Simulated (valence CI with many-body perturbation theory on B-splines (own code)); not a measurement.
# Energy levels of Rf LXXXIX

Level of theory: valence CI with perturbative core correlation (CI+MBPT): six valence electrons over a frozen Dirac-Fock core [Ne], a basis of 9 s, 9 p, 8 d, 6 f, 3 g, 1 h functions for each j, with the one-electron correlation potential Σ1 (screened to all orders), the two-electron term Σ2, the three-electron term Σ3, Breit, model QED; selected single and double excitations, second order for the rest, scaled by the run's own slope (own B-spline code, finite nucleus).

No measured spectrum was set against this ion. As an estimate, large intervals hold to a few tenths of a per cent, small ones and those within an open d or f shell to about a per cent. Among the levels kept, up to 1400 cm⁻¹ of a level comes from second order outside the variational space, and about a tenth of that is noise between levels of different J, which matters for small intervals.

Levels 1 to 45 of 54, with energies above the lowest level, (3s^2 3p1/2^2 3p3/2^2) J=2. "Leading %" is the weight of the configuration and term that name the level; weights of strongly mixed levels are sums over their largest components and can fall short, so below about 35 % the name and the second component can differ from the true leading terms, or belong to a minority configuration. In the jj column 3d3/2^4 stands for four electrons in 3d with j = 3/2. Lifetimes count E1, E2, E3, M1 and M2 decay at the calculated energies, and are blank where another channel may lead or the interval is too uncertain; long ones can be off by a factor of two.

```csv
No.,Configuration,Term,J,E (× 10³ cm⁻¹),Leading %,Second component,Lifetime,Leading jj
1,3s2 3p4,3P,2,0.00,67,33 % 3s2 3p4 1D,,3s^2 3p1/2^2 3p3/2^2 (100 %)
2,3s2 3p4,1S,0,250.59,66,34 % 3s2 3p4 3P,35.6 ms,3s^2 3p1/2^2 3p3/2^2 (100 %)
3,3s2 3p3 3d,3D°,2,2963.9,33,19 % 3s2 3p3 3d 3F°,43.8 ps,3s^2 3p1/2^2 3p3/2 3d3/2 (100 %)
4,3s2 3p3 3d,3F°,3,3073.7,27,22 % 3s2 3p3 3d 3G°,108 ps,3s^2 3p1/2^2 3p3/2 3d3/2 (100 %)
5,3s2 3p3 3d,3D°,1,3080.2,36,27 % 3s2 3p3 3d 3P°,19.6 ps,3s^2 3p1/2^2 3p3/2 3d3/2 (100 %)
6,3s2 3p3 3d,3P°,0,3085.1,65,23 % 3s2 3p3 3d 5D°,223 ms,3s^2 3p1/2^2 3p3/2 3d3/2 (100 %)
7,3s2 3p2 3d2,3F,2,6058.7,41,20 % 3s2 3p2 3d2 5G,14.8 ps,3s^2 3p1/2^2 3d3/2^2 (100 %)
8,3s2 3p3 3d,3F°,4,6103.7,52,23 % 3s2 3p3 3d 5D°,3.31 ns,3s^2 3p1/2^2 3p3/2 3d5/2 (100 %)
9,3s2 3p3 3d,3D°,2,6222.6,34,22 % 3s2 3p3 3d 1D°,770 fs,3s^2 3p1/2^2 3p3/2 3d5/2 (100 %)
10,3s2 3p2 3d2,3P,0,6388.5,59,24 % 3s2 3p2 3d2 5D,10.7 ps,3s^2 3p1/2^2 3d3/2^2 (100 %)
11,3s2 3p3 3d,3D°,3,6431.9,48,15 % 3s2 3p3 3d 3F°,285 fs,3s^2 3p1/2^2 3p3/2 3d5/2 (100 %)
12,3s2 3p3 3d,3D°,1,6584.6,31,29 % 3s2 3p3 3d 3P°,441 fs,3s^2 3p1/2^2 3p3/2 3d5/2 (100 %)
13,3s2 3p2 3d2,3F,3,9275.3,34,19 % 3s2 3p2 3d2 5G,501 fs,3s^2 3p1/2^2 3d3/2 3d5/2 (100 %)
14,3s2 3p2 3d2,3P,2,9409.9,23,19 % 3s2 3p2 3d2 3F,467 fs,3s^2 3p1/2^2 3d3/2 3d5/2 (100 %)
15,3s2 3p2 3d2,1G,4,9451.5,27,21 % 3s2 3p2 3d2 3H,460 fs,3s^2 3p1/2^2 3d3/2 3d5/2 (100 %)
16,3s2 3p2 3d2,3P,1,9489.4,38,29 % 3s2 3p2 3d2 5D,448 fs,3s^2 3p1/2^2 3d3/2 3d5/2 (100 %)
17,3s2 3p2 3d2,3F,4,12592,34,13 % 3s2 3p2 3d2 5D,255 fs,3s^2 3p1/2^2 3d5/2^2 (100 %)
18,3s2 3p2 3d2,3P,2,12721,23,16 % 3s2 3p2 3d2 1D,231 fs,3s^2 3p1/2^2 3d5/2^2 (100 %)
19,3s2 3p2 3d2,3P,0,13043,62,21 % 3s2 3p2 3d2 1S,212 fs,3s^2 3p1/2^2 3d5/2^2 (99 %)
20,3s2 3p4,3P,1,15723,100,,11.5 ps,3s^2 3p1/2 3p3/2^3 (100 %)
21,3s2 3p4,1D,2,15825,67,33 % 3s2 3p4 3P,11.5 ps,3s^2 3p1/2 3p3/2^3 (99 %)
22,3s 3p5,3P°,2,18322,80,8 % 3s2 3p3 3d 3D°,60.0 fs,3s 3p1/2^2 3p3/2^3 (80 %)
23,3s2 3p3 3d,5D°,1,18452,33,17 % 3s 3p5 1P°,164 fs,3s^2 3p1/2 3p3/2^2 3d3/2 (73 %)
24,3s2 3p3 3d,3F°,2,18550,41,31 % 3s2 3p3 3d 5D°,5.07 ps,3s^2 3p1/2 3p3/2^2 3d3/2 (96 %)
25,3s2 3p3 3d,5D°,0,18569,55,24 % 3s2 3p3 3d 3P°,9.75 ps,3s^2 3p1/2 3p3/2^2 3d3/2 (100 %)
26,3s2 3p3 3d,3G°,3,18635,38,25 % 3s2 3p3 3d 3F°,951 fs,3s^2 3p1/2 3p3/2^2 3d3/2 (100 %)
27,3s2 3p3 3d,3D°,1,18656,27,21 % 3s 3p5 1P°,80.1 fs,3s^2 3p1/2 3p3/2^2 3d3/2 (66 %)
28,3s2 3p3 3d,3G°,4,18704,50,39 % 3s2 3p3 3d 1G°,56.2 ps,3s^2 3p1/2 3p3/2^2 3d3/2 (100 %)
29,3s2 3p3 3d,3F°,2,18904,69,18 % 3s2 3p3 3d 1D°,274 fs,3s^2 3p1/2 3p3/2^2 3d3/2 (98 %)
30,3s2 3p3 3d,3D°,3,19092,32,27 % 3s2 3p3 3d 1F°,15.6 fs,3s^2 3p1/2 3p3/2^2 3d3/2 (99 %)
31,3s2 3p3 3d,3D°,2,19233,31,22 % 3s2 3p3 3d 3P°,9.38 fs,3s^2 3p1/2 3p3/2^2 3d3/2 (86 %)
32,3s2 3p3 3d,3P°,1,19321,26,21 % 3s2 3p3 3d 3D°,11.8 fs,3s^2 3p1/2 3p3/2^2 3d3/2 (92 %)
33,3s2 3p3 3d,3D°,1,19509,24,21 % 3s 3p5 1P°,5.73 fs,3s^2 3p1/2 3p3/2^2 3d3/2 (67 %)
34,3s 3p4 3d,5D,2,21107,30,23 % 3s 3p4 3d 3D,145 fs,3s 3p1/2^2 3p3/2^2 3d3/2 (93 %)
35,3s 3p4 3d,5P,1,21151,36,19 % 3s 3p4 3d 5D,105 fs,3s 3p1/2^2 3p3/2^2 3d3/2 (93 %)
36,3s 3p4 3d,5D,3,21230,28,15 % 3s 3p4 3d 3F,92.6 fs,3s 3p1/2^2 3p3/2^2 3d3/2 (96 %)
37,3s 3p4 3d,3F,4,21275,37,23 % 3s 3p4 3d 5F,92.0 fs,3s 3p1/2^2 3p3/2^2 3d3/2 (92 %)
38,3s 3p4 3d,3D,1,21432,14,11 % 3s 3p4 3d 5P,69.9 fs,3s 3p1/2^2 3p3/2^2 3d3/2 (60 %)
39,3s2 3p2 3d2,5G,2,21465,20,10 % 3s2 3p2 3d2 5F,202 fs,3s^2 3p1/2 3p3/2 3d3/2^2 (70 %)
40,3s 3p4 3d,3D,1,21565,31,26 % 3s2 3p2 3d2 5F,144 fs,3s^2 3p1/2 3p3/2 3d3/2^2 (50 %)
41,3s2 3p2 3d2,3G,3,21578,18,14 % 3s 3p4 3d 3G,65.6 fs,3s^2 3p1/2 3p3/2 3d3/2^2 (52 %)
42,3s 3p4 3d,3P,0,21579,54,12 % 3s2 3p2 3d2 3P,60.1 fs,3s 3p1/2^2 3p3/2^2 3d3/2 (70 %)
43,3s2 3p3 3d,5D°,4,21642,54,22 % 3s2 3p3 3d 3G°,16.2 ps,3s^2 3p1/2 3p3/2^2 3d5/2 (100 %)
44,3s2 3p3 3d,3D°,3,21648,53,27 % 3s2 3p3 3d 5D°,13.6 ps,3s^2 3p1/2 3p3/2^2 3d5/2 (100 %)
45,3s 3p4 3d,3D,2,21680,28,15 % 3s 3p4 3d 1D,54.2 fs,3s 3p1/2^2 3p3/2^2 3d3/2 (81 %)
```

The ionisation energy to 3s2 3p3 2P°_3/2 of the next ion comes out as 13393 eV (NIST: 13400 ± 300 eV (theoretical)). All 54 levels together are meant to be complete up to 22079 × 10³ cm⁻¹.

Cost: the run behind this needed 7.5 min (wall time) on one thread of Intel Xeon at 2.3 GHz. The host was shared with other jobs.
